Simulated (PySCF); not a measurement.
C3H3F3O4S.
Bonds: O1–C2 (double), C2–O3, O3–C4, C4–S5, S5–O6 (double), S5–O7 (double), S5–C8, C8–F9, C8–F10, C8–F11. Hydrogens: H12 on C2; H13, H14 on C4.

Method: PBE0-D3(BJ)/def2-SVP geometry optimisation, gas phase in PySCF 2.14.0; density fitting, grid level 1; the optimiser is geomeTRIC in internal coordinates, started from a GFN2-xTB structure with every atom displaced at random (about 0.01 Å).

Step 0: E = -30289.5500 eV
```
atom  x, y, z in Å  |  force x, y, z in eV/Å
O1      1.0383   -1.1465    0.8312   -0.466  -0.375   0.200
C2      1.9276   -0.6741    0.2047    1.143  -0.230   0.009
O3      1.7681   -0.0320   -0.9607    1.673   0.027   0.243
C4      0.4962    0.1096   -1.3632   -2.518  -0.347   0.149
S5     -0.4875    0.9946   -0.0329    0.384  -0.050   0.212
O6     -1.4463    1.8195   -0.7024   -1.370   0.524  -1.094
O7      0.4447    1.6184    0.8726    0.738   0.017   0.728
C8     -1.5473   -0.2536    0.9399   -1.268  -0.658   0.635
F9     -2.7861    0.2535    1.0465    0.921  -0.004  -0.369
F10    -1.6424   -1.4019    0.2709    0.145   0.342  -0.031
F11    -1.1286   -0.4945    2.1688    0.280   0.347  -0.646
H12     2.9986   -0.7233    0.4872   -0.073   0.114  -0.167
H13     0.4008    0.7651   -2.2421    0.178   0.044   0.201
H14    -0.0432   -0.8500   -1.5282    0.234   0.249  -0.070
```

Step 1: E = -30289.8004 eV
```
atom  x, y, z in Å  |  force x, y, z in eV/Å
O1      1.1970   -1.2696    0.8658   -0.052   0.072  -0.075
C2      2.0331   -0.7424    0.1972   -0.104  -0.178  -0.126
O3      1.7796   -0.0547   -0.9323    0.142   0.312   0.048
C4      0.4515    0.1133   -1.2975   -0.576  -0.368   0.508
S5     -0.5444    1.0310   -0.0220    0.334   0.568  -0.062
O6     -1.5120    1.8353   -0.7507   -0.119  -0.271  -0.265
O7      0.3724    1.6536    0.9173    0.124  -0.219   0.149
C8     -1.5994   -0.2339    0.9174   -0.215   0.067  -0.070
F9     -2.8172    0.2760    0.9740    0.137  -0.108   0.024
F10    -1.6441   -1.3776    0.2497    0.019   0.005   0.069
F11    -1.1463   -0.4172    2.1309    0.060  -0.028  -0.107
H12     3.1225   -0.7630    0.3849    0.006   0.058  -0.045
H13     0.3736    0.7749   -2.1687    0.184   0.025   0.016
H14    -0.0734   -0.8410   -1.4737    0.060   0.064  -0.065
```

Step 2: E = -30289.8324 eV
```
atom  x, y, z in Å  |  force x, y, z in eV/Å
O1      1.1331   -1.3503    0.7527    0.199  -0.173   0.315
C2      2.0091   -0.7777    0.1801   -0.349   0.068  -0.189
O3      1.7735   -0.0109   -0.8965    0.391   0.231  -0.011
C4      0.4435    0.1238   -1.2623   -0.240  -0.019   0.027
S5     -0.5507    1.0652   -0.0286    0.107  -0.077  -0.075
O6     -1.5357    1.7986   -0.8084   -0.021  -0.002  -0.023
O7      0.3566    1.6992    0.9136   -0.031  -0.042   0.000
C8     -1.5722   -0.2191    0.9213   -0.061  -0.006  -0.094
F9     -2.8055    0.2428    0.9838    0.033  -0.013   0.011
F10    -1.5766   -1.3740    0.2732   -0.124   0.034  -0.011
F11    -1.0975   -0.3760    2.1290    0.060  -0.002   0.095
H12     3.0879   -0.7801    0.4218   -0.012  -0.048  -0.021
H13     0.3882    0.7801   -2.1388    0.052   0.001  -0.035
H14    -0.0608   -0.8370   -1.4488   -0.003   0.049   0.011
```

**Question.** Estimate the geometry and energy of step 3. (The exact step hangs on the optimiser's Hessian estimate; all steps are aligned on step 2, rigid shifts and turns removed.)

**Answer.** E = -30289.7735 eV, largest force 1.425 eV/Å
```
atom  x, y, z in Å  |  force x, y, z in eV/Å
O1      1.2887   -1.4730    0.8094   -0.532   0.411  -0.634
C2      2.0324   -0.8035    0.1594    1.306  -0.083   0.565
O3      1.7657    0.0263   -0.8601   -0.606  -0.460   0.360
C4      0.4290    0.1227   -1.2204    0.077   0.357  -0.421
S5     -0.5671    1.0813   -0.0302   -0.123  -0.427  -0.001
O6     -1.5389    1.7790   -0.8590    0.041   0.232   0.149
O7      0.3316    1.6956    0.9337   -0.174   0.111  -0.129
C8     -1.6126   -0.1943    0.9084    0.022   0.032   0.015
F9     -2.8384    0.2769    0.9802   -0.058   0.092   0.007
F10    -1.6387   -1.3493    0.2629    0.044  -0.021  -0.105
F11    -1.1283   -0.3610    2.1113    0.079  -0.043   0.154
H12     3.1247   -0.7542    0.3192    0.143  -0.101   0.072
H13     0.4035    0.7779   -2.0995   -0.194  -0.048  -0.088
H14    -0.0587   -0.8398   -1.4231   -0.026  -0.053   0.056
```

The energy changes by +0.0588 eV. The first-order estimate −F·Δx gives -0.0800 eV and the mean of the old and new forces, exact on a quadratic surface, +0.0576 eV. The step makes an angle of 70° with the force vector and moves no atom by more than 0.206 Å. The energy falls at the start of this step and ends higher, so the step passed the lowest point of its straight line.

The cost below is that of the whole optimisation. The run took 3.4 min of wall time on one thread, AMD EPYC 9R45 (x86_64), no GPU, shared host with 96 logical CPUs at a one-minute load of 29, and the process peaked at 0.75 GiB of memory.
